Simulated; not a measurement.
At3+, configuration [Hg] 6p2.

All-electron calculation, Dirac Kohn-Sham, PBE, spin-unpolarised, spherical densities, point nucleus; open shells fill j = l - 1/2 first. Program: a radial shooting solver on a logarithmic mesh with Libxc functionals.

Energy parts (Ry):
total: -45851.4581
kinetic: 54160.8999
electron-nucleus: -116522.1962
Hartree: 17339.4852
exchange-correlation: -829.6470

Orbitals (lengths in bohr, moments of r in powers of bohr; <r^-3> diverges for s and p1/2; r(max) is where P^2 peaks):
\begin{tabular}{lrrrrrr}
orbital & occ. & eigenvalue (Ry) & <r^4> & r(max) & <r^-3> & small-component weight \\ \hline
1s1/2 & 2 & -7040.277 & 2.949e-07 & 0.009289 & - & 1.06e-01 \\
2s1/2 & 2 & -1276.831 & 0.00004160 & 0.05453 & - & 2.47e-02 \\
2p1/2 & 2 & -1227.704 & 0.00002434 & 0.03964 & - & 2.48e-02 \\
2p3/2 & 4 & -1036.550 & 0.00004102 & 0.04771 & 26570 & 2.15e-02 \\
3s1/2 & 2 & -313.0992 & 0.001493 & 0.1535 & - & 8.35e-03 \\
3p1/2 & 2 & -290.9082 & 0.001286 & 0.1428 & - & 8.30e-03 \\
3p3/2 & 4 & -247.8141 & 0.001886 & 0.1590 & 6370 & 7.36e-03 \\
3d3/2 & 4 & -211.8085 & 0.001222 & 0.1231 & 1123 & 7.25e-03 \\
3d5/2 & 6 & -202.7504 & 0.001368 & 0.1275 & 901.4 & 7.00e-03 \\
4s1/2 & 2 & -75.37728 & 0.03191 & 0.3439 & - & 2.92e-03 \\
4p1/2 & 2 & -65.64999 & 0.03330 & 0.3409 & - & 2.82e-03 \\
4p3/2 & 4 & -54.88797 & 0.04773 & 0.3733 & 1601 & 2.46e-03 \\
4d3/2 & 4 & -39.15732 & 0.05335 & 0.3632 & 258.9 & 2.26e-03 \\
4d5/2 & 6 & -37.15120 & 0.05923 & 0.3729 & 202.8 & 2.17e-03 \\
4f5/2 & 6 & -16.65464 & 0.07881 & 0.3254 & 46.53 & 1.81e-03 \\
4f7/2 & 8 & -16.17727 & 0.08325 & 0.3298 & 43.94 & 1.78e-03 \\
5s1/2 & 2 & -15.79798 & 0.6917 & 0.7369 & - & 8.36e-04 \\
5p1/2 & 2 & -12.32614 & 0.8951 & 0.7675 & - & 7.47e-04 \\
5p3/2 & 4 & -10.13283 & 1.326 & 0.8419 & 322.7 & 6.30e-04 \\
5d3/2 & 4 & -5.19901 & 3.006 & 0.9493 & 38.30 & 4.45e-04 \\
5d5/2 & 6 & -4.90871 & 3.423 & 0.9770 & 29.41 & 4.19e-04 \\
6s1/2 & 2 & -3.41328 & 21.30 & 1.682 & - & 1.70e-04 \\
6p1/2 & 2 & -2.55318 & 36.92 & 1.887 & - & 1.30e-04 \\
6p3/2 & 0 & -2.24850 & 54.16 & 2.089 & 44.68 & 1.08e-04 \\
\end{tabular}

The highest occupied level is 6p1/2 at -34.738 eV. Summed over all electrons, <r^2> = 45.49 bohr^2, which gives a Langevin (diamagnetic) susceptibility term of -36 x 10^-6 cm^3/mol. The density falls to 0.001 e/bohr^3 at r = 3.66 bohr. For comparison, the ionisation energy in NIST's Atomic Spectra Database is 39.650 eV (semi-empirical). In exact Kohn-Sham theory the highest level is minus the ionisation energy, but local and semilocal functionals leave it too shallow, through self-interaction and a potential that decays too fast; potentials with the right tail come closer.

Beside tabulated values, note that spin-unpolarised runs miss the spin-polarisation part of the exchange energy of open shells.

Timing: the calculation behind this took 0.25 s (wall time) on one thread (processor not recorded).
